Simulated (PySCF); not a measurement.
PySCF was given this input:
```python
from pyscf import gto, scf, dft

mol = gto.M(
    atom='''
C    -0.71538146    0.98031295   -1.11870904
C    -0.07272565   -0.12100881   -0.28002528
C     1.21599831   -0.61688840   -0.93010260
C    -1.04783651   -1.27394779   -0.05822117
S     0.35073758    0.58359512    1.35049168
H    -0.97990170    0.58957037   -2.10000213
H    -1.61741266    1.35117624   -0.63687632
H    -0.02730017    1.81269327   -1.24928387
H     1.68594925   -1.38061903   -0.31429069
H     0.99542825   -1.04397665   -1.90710378
H     1.91946493    0.20276865   -1.05917499
H    -1.31992205   -1.71598798   -1.01538196
H    -1.95251605   -0.92104190    0.43205937
H    -0.59591924   -2.04291254    0.56453612
''',
    basis='sto-3g',
    spin=1,
    verbose=5,
)

mf = dft.UKS(mol)
mf.xc = 'b3lyp'
mf.kernel()
mf.analyze()
```

### Question
What dipole moment does B3LYP/STO-3G run with PySCF give?

### Answer
0.71 D

### Question
Estimate the HOMO energy that B3LYP/STO-3G returns for this input.

### Answer
-2.25 eV

### Question
Give the nuclear repulsion energy at the level B3LYP/STO-3G.

### Answer
234.2831 Eh

### Question
Estimate the <S^2> that B3LYP/STO-3G returns for this input.

### Answer
0.751

### Question
Give the number of basis functions at the level B3LYP/STO-3G.

### Answer
38

These values belong to the state on which the SCF converged, which isn't shown to be the lowest.
